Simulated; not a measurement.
Which method gave which barrier?

Saddle point of C2H7AlO2, singlet (C₂H₇AlO₂ ([CH3][O][AlH][O][CH3]) → CH₃AlO ([CH2]1[O][AlH]1) + CH₄O ([CH3][OH]) (still joined by a long Al–O bond); bonds formed: Al1–C5, O2–H6; bonds broken: C5–H6; bonds weakened to dative contacts: Al1–O2), PBE0-D4/def2-TZVP structure:

```
atom    x (Å)    y (Å)    z (Å)
 Al1  -0.7958  -0.3552  -1.1129
  O2   0.8096  -0.6116  -0.1890
  C3   0.9616  -1.0891   1.1452
  O4  -1.7686   0.6990  -0.1741
  C5  -0.6270   1.5445  -0.5627
  H6   0.6365   0.4918  -0.3132
  H7  -1.1066  -1.3868  -2.2509
  H8   1.9785  -0.8882   1.4843
  H9   0.2454  -0.6057   1.8147
 H10   0.7917  -2.1669   1.1514
 H11  -0.9075   2.2989  -1.3032
 H12  -0.2179   2.0692   0.3103
```

Basis: def2-TZVPP, with def2-QZVPP for the basis limit; cores frozen in the correlated methods. Extrapolation: Hartree–Fock as exp(−7.88 √X), correlation as X^−2.97. Four methods, as single points on the PBE0-D4 structures, gave these electronic barriers from the start structure: 55.89, 65.51, 76.05, 87.40 kcal/mol.

**Question.** The methods were, in alphabetical order, BHLYP-D4, HF, PBE0-D4, SPW92. Which gave which? (A judgement: the text doesn't fix the answer.)

**Answer.** By the calculation: SPW92 55.89; PBE0-D4 65.51; BHLYP-D4 76.05; HF 87.40 kcal/mol. For comparison, CCSD(T) at an estimated basis limit (MP2 extrapolated from triple and quadruple zeta, plus CCSD(T) − MP2 in triple zeta) gives 68.94 kcal/mol.

T1 diagnostic: at most 0.015.

Labels in which every atom is bracketed show which atoms are joined, not bond orders.

For scale, one of the runs: CCSD(T)/def2-TZVPP, 264 basis functions, launched by `dft run in.yaml --threads 8 --pin off --events-out ev --progress --plain --max-ram 19148MiB`. Time: 78 s of wall clock on 8 CPU threads of an Arm Neoverse V2; the host was shared. Peak host memory: 6.6 GiB.
